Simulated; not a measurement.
## CH3Al2F: where a starting geometry ends

The starting geometry of this gas-phase singlet was optimised with GFN2-xTB.

```
atom    x (Å)    y (Å)    z (Å)
   C   0.3133  -0.7667  -0.8432
  Al   1.1184   0.5173  -2.1045
  Al  -0.4089   0.8963   0.0588
   F   0.2890   1.5918   1.3928
   H  -0.5200  -1.4085  -1.1729
   H  -1.8220   1.4930  -0.1313
   H   0.9112  -1.3658  -0.1355
```

**Question.** Where would you expect an optimisation with B3LYP/6-31G* to take it?

**Answer.** A bond breaks, leaving `[F][AlH][CH2][Al]`. Contacts that open: Al2–Al3 (2.68 → 3.42 Å).

The energy falls by 0.60 eV over 14 steps:

| step | E − E(last) (eV) |
| --- | --- |
| 1 | 0.597 |
| 2 | 0.265 |
| 4 | 0.033 |
| 5 | 0.005 |
| 7 | 0.000 |
| 8 | 0.000 |
| 10 | 0.000 |
| 11 | 0.000 |
| 13 | 0.000 |
| 14 | 0.000 |

Final geometry (Å):

```yaml
atoms:
  - { symbol: C, position_ang: [0.2882, -0.5150, -0.8422] }
  - { symbol: Al, position_ang: [1.4422, -0.0037, -2.3958] }
  - { symbol: Al, position_ang: [-0.5642, 0.8287, 0.2511] }
  - { symbol: F, position_ang: [0.2925, 1.5358, 1.4936] }
  - { symbol: H, position_ang: [-0.5020, -1.1697, -1.2504] }
  - { symbol: H, position_ang: [-2.0207, 1.4129, 0.0108] }
  - { symbol: H, position_ang: [0.9449, -1.1315, -0.2028] }
```

Frequencies at the end are all real (lowest 53 cm⁻¹). Run with an electronic-structure code, 44 s on 1 thread of Arm Neoverse V1, with other jobs on the host.
